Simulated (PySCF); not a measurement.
# Rn²⁺ (radon, charge +2): r2SCAN calculation

Configuration: [Xe] 4f14 5d10 6s2 6p4, high-spin 3P determinant. Calculation: PySCF 2.14, in x2c-QZVPPall; the spin-free X2C one-electron Hamiltonian (Gaussian nucleus).

* Total energy: -23561.73 hartree
* One-electron energy: -32070.98 hartree
* Hartree (Coulomb) energy: 8938.65 hartree
* Exchange-correlation energy: -429.40 hartree
* ⟨S²⟩: 2.0050
* ⟨L²⟩: 2.027
* Sum of ⟨r⟩: 46.07 bohr
* Sum of ⟨r²⟩: 55.80 bohr²
* Traceless quadrupole moment −½Σ⟨3z² − r²⟩ along its main axis: -1.97 e·bohr²
* Langevin diamagnetic susceptibility: -44.2 ×10⁻⁶ cm³/mol
* Time after the integrals: of the order of 23 core-seconds

| shell | electrons | mean orbital energy (eV) | spread (eV) | rms radius, mean of both spins (bohr) |
| --- | --- | --- | --- | --- |
| 1s α | 1 | -98298.8 | 0 | 0.0169 |
| 1s β | 1 | -98298.8 | 0 | 0.0169 |
| 2s α | 1 | -17942.9 | 0 | 0.0683 |
| 2s β | 1 | -17942.9 | 0 | 0.0683 |
| 2p α | 3 | -15311.8 | 0.078 | 0.0635 |
| 2p β | 3 | -15311.7 | 0.031 | 0.0635 |
| 3s α | 1 | -4429.8 | 0 | 0.174 |
| 3s β | 1 | -4429.8 | 0 | 0.174 |
| 3p α | 3 | -3678.7 | 0.168 | 0.178 |
| 3p β | 3 | -3678.6 | 0.134 | 0.178 |
| 3d α | 5 | -2914.9 | 0.150 | 0.163 |
| 3d β | 5 | -2914.9 | 0.117 | 0.163 |
| 4s α | 1 | -1079.2 | 0 | 0.379 |
| 4s β | 1 | -1079.2 | 0 | 0.379 |
| 4p α | 3 | -830.61 | 0.326 | 0.405 |
| 4p β | 3 | -830.54 | 0.266 | 0.405 |
| 4d α | 5 | -544.33 | 0.325 | 0.428 |
| 4d β | 5 | -544.25 | 0.259 | 0.428 |
| 4f α | 7 | -238.55 | 0.347 | 0.444 |
| 4f β | 7 | -238.46 | 0.272 | 0.444 |
| 5s α | 1 | -224.19 | 0 | 0.817 |
| 5s β | 1 | -223.98 | 0 | 0.817 |
| 5p α | 3 | -151.19 | 0.649 | 0.922 |
| 5p β | 3 | -151.05 | 0.522 | 0.922 |
| 5d α | 5 | -67.059 | 0.780 | 1.15 |
| 5d β | 5 | -66.774 | 0.532 | 1.15 |
| 6s α | 1 | -41.834 | 0 | 1.92 |
| 6s β | 1 | -39.718 | 0 | 1.92 |
| 6p α | 3 | -26.192 | 1.428 | 2.36 |
| 6p β | 1 | -24.461 | 0 | 2.36 |

Spin-orbit coupling is strong in this species (close to jj coupling), so the high-spin LS determinant is a model state, not a physical level.

Densities and radii are taken from the X2C orbitals without a picture-change correction, which distorts them close to the nucleus.
